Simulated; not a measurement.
Results of a calculation; reference values are marked as such.
Coulomb parameter of the 4d shell of the rhodium ion Rh+ in the model configuration [Kr] 4d6.5 5p1.5, as a second difference U = [E(n + 0.25) + E(n - 0.25) - 2 E(n)] / (0.25)^2 with all orbitals relaxed. "Bare": the charge of the atom changes with n. "Screened": the 5p shell takes up the change at fixed total charge, which measures U(4d,4d) + U(5p,5p) - 2 U(4d,5p). Level of theory: scalar-relativistic Kohn-Sham, PBE, spin-unpolarised, spherical densities, point nucleus (a radial shooting solver on a logarithmic mesh with Libxc functionals). Estimate both.

Answer. U(bare) = 11.804 eV, U(screened by 5p) = 3.042 eV, against the Slater integral F0(4d,4d) = 17.269 eV with frozen orbitals.

Timing: 5 timed runs behind this took 0.15 to 0.16 s of wall time each (median 0.16 s), on one thread of Arm Neoverse N1. The hosts were shared with other jobs.
